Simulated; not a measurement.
A set of 12 reactions (ligand exchange), with CCSD(T)/CBS values in kJ/mol:

```
                                                                                 reaction      ΔE
                                            `BCB(N)[SiH3]` + `NBO` → `NBO[SiH3]` + `BCBN`  -105.4
                           `[MgH][N]([SiH3])[SiH3]` + HCl → `[MgH][Cl]` + `[SiH3]N[SiH3]`  -100.8
           `C=C1[Se][SiH]1[SiH3]` + `C=C[SiH2]N` → `C=C[SiH2]N[SiH3]` + `C=C1[SiH2][Se]1`   -46.1
                                    `[OH][Ga]([F])[Cl]` + HBr → `[F][Ga]([Cl])[Br]` + H₂O   -67.9
                           `N[SiH2][AlH][SiH2]S` + H₂Se → `N[SiH2][AlH][SeH]` + `[SiH3]S`  -105.7
       `C[O][SnH]([Cl])[O][SiH3]` + `O[SiH2]S` → `[SiH3]O[SiH2]S` + `C[O][SnH]([OH])[Cl]`     4.1
  `O[SiH](Cl)[S][GeH2][Cl]` + `C[SiH](O)O` → `C[Si@@H](O)O[Si@H](O)Cl` + `[SH][GeH2][Cl]`   -66.2
                                        `B[SiH2]N[SiH3]` + `BS` → `BSB` + `[SiH3]N[SiH3]`   -93.2
                             `C[N](C)[Ga]([OH])[SH]` + HCl → `[OH][Ga]([SH])[Cl]` + `CNC`   -77.1
`C=C1[Se][SiH]1[SiH3]` + `[OH][Al]([F])[F]` → `[F][Al]([F])[O][SiH3]` + `C=C1[SiH2][Se]1`   -95.3
                        `[Cl][Zr]([Cl])([Cl])[I]` + HCl → `[Cl][Zr]([Cl])([Cl])[Cl]` + HI    -5.1
                                                       `COB(N)O` + NH₃ → `NB(N)O` + CH₃OH    43.5
```

Isolated molecules relaxed with PBE0-D4/def2-TZVP; ΔE leaves out vibrations. CCSD(T)/CBS is the MP2 limit (def2-TZVPP, def2-QZVPP) plus CCSD(T) − MP2 in def2-TZVPP, frozen cores. This one scheme is used for every species. DFT in def2-TZVPP. def2 core potentials past Kr. For Br, Ga, Ge, I, Mg, Se, Sn, Zr outer-core shells are correlated without core-valence functions, which leaves a few kJ/mol of doubt a bond. Scalar relativity is left out up to krypton. One conformer a species, not always the lowest. Close contacts that the SMILES don't draw, and that count in the energies: S···Al 2.50 Å in `N[SiH2][AlH][SiH2]S`.

Question: Give the mean, mean absolute and largest difference (level minus CCSD(T)/CBS, kJ/mol) for: PBE-D4, ωB97M-V, B2PLYP, PBE, r2SCAN, PBE0, HF/def2-TZVPP, MP2/def2-TZVPP, CCSD(T)/def2-TZVPP, HF/def2-QZVPP, MP2/def2-QZVPP, HF/CBS(def2), MP2/CBS(def2), CCSD/CBS(def2). (Best estimate.)

Answer: Computed: 
| level | mean | mean absolute | largest |
| --- | --- | --- | --- |
| PBE-D4 | 8.3 | 11.4 | 27.8 |
| ωB97M-V | -3.0 | 4.1 | -10.4 |
| B2PLYP | -4.4 | 5.2 | -10.9 |
| PBE | 5.8 | 11.8 | 24.6 |
| r2SCAN | -0.2 | 5.4 | -13.5 |
| PBE0 | 1.3 | 8.9 | -17.3 |
| HF/def2-TZVPP | -19.6 | 19.6 | -36.3 |
| MP2/def2-TZVPP | -0.9 | 3.8 | -8.9 |
| CCSD(T)/def2-TZVPP | 0.6 | 1.9 | 5.9 |
| HF/def2-QZVPP | -20.1 | 20.1 | -38.2 |
| MP2/def2-QZVPP | -1.4 | 4.1 | -9.7 |
| HF/CBS(def2) | -20.2 | 20.2 | -38.6 |
| MP2/CBS(def2) | -1.5 | 4.5 | -10.1 |
| CCSD/CBS(def2) | -3.0 | 3.2 | -5.9 |

The largest T1 diagnostic in the set is 0.015, for `[Cl][Zr]([Cl])([Cl])[Cl]` (customary mark 0.02).

CCSD(T)/CBS is a level of theory with its own doubt, and the functionals carry their triple-zeta basis error, so these figures describe this set and don't rank the functionals.

Wall times of runs on species here (2 to 14 atoms): PBE-D4/def2-TZVPP single point (43 runs), 0.25 to 12 s each on 2 to 4 threads, plus one NVIDIA H100 GPU for 4 of the runs; B97M-V/def2-TZVPP single point (35 runs), 0.55 to 21 s each on 2 to 4 threads; CCSD(T)/def2-QZVPP single point (12 runs), 0.95 to 87 s each on 2 threads, plus one NVIDIA H100 GPU for 3 of the runs; MP2/def2-QZVPP single point (31 runs), 4.8 to 51 s each on 2 to 4 threads, plus one NVIDIA H100 GPU for 5 of the runs; PBE0-D4/def2-TZVP relaxation (43 runs), 0.65 s to 3 min each on 2 to 4 threads, plus one NVIDIA H100 GPU for 5 of the runs; PBE0-D4/def2-TZVP vibrational analysis (35 runs), 0.8 s to 5.3 min each on 2 to 4 threads. They ran on various AMD EPYC, Arm Neoverse and Intel Xeon processors (where recorded). Some hosts and some GPUs were shared with other jobs. The program was a development build.
